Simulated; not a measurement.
The same ligand exchange along the group B, Al, Ga, In.

Gas-phase electronic energies from the program, PBE0-D4/def2-TZVP geometries. CBS: MP2 limit from def2 TZ/QZ plus the TZ coupled-cluster correction, frozen cores. This one scheme is used for every species. DFT in def2-TZVPP. Elements past krypton have def2 core potentials. For Ga, In outer-core shells are correlated without core-valence functions, which leaves a few kJ/mol of doubt a bond. Scalar relativity is left out up to krypton. Each species was taken in one conformer, which may not be the lowest.

```csv
reaction,PBE-D4 (kJ/mol),CCSD/CBS(def2) (kJ/mol),r2SCAN-D4 (kJ/mol),MP2/CBS(def2) (kJ/mol),CCSD(T)/CBS(def2) (kJ/mol)
`BC[SiH2][SiH3]` + CH₃SH → `CS[SiH2][SiH3]` + `BC`,-44,-45,-46,-48,-44
`[AlH2][CH2][SiH2][SiH3]` + CH₃SH → `CS[SiH2][SiH3]` + `[CH3][AlH2]`,-38,-44,-41,-46,-42
`[SiH3][SiH2][CH2][GaH2]` + CH₃SH → `CS[SiH2][SiH3]` + `[CH3][GaH2]`,-49,-45,-49,-49,-46
`[SiH3][SiH2][CH2][InH2]` + CH₃SH → `CS[SiH2][SiH3]` + `[CH3][InH2]`,-45,-38,-45,-39,-37
```

Largest T1 diagnostic: 0.014, for `[SiH3][SiH2][CH2][InH2]`.

Wall times of runs on species here (6 to 13 atoms): PBE-D4/def2-TZVPP single point (10 runs), 0.4 to 3.8 s each; CCSD(T)/def2-TZVPP single point (10 runs), 1.4 s to 5.4 min each. They ran on 2 to 4 threads of various Arm Neoverse and Intel Xeon processors (where recorded). Some hosts were shared, and the program was a development build.
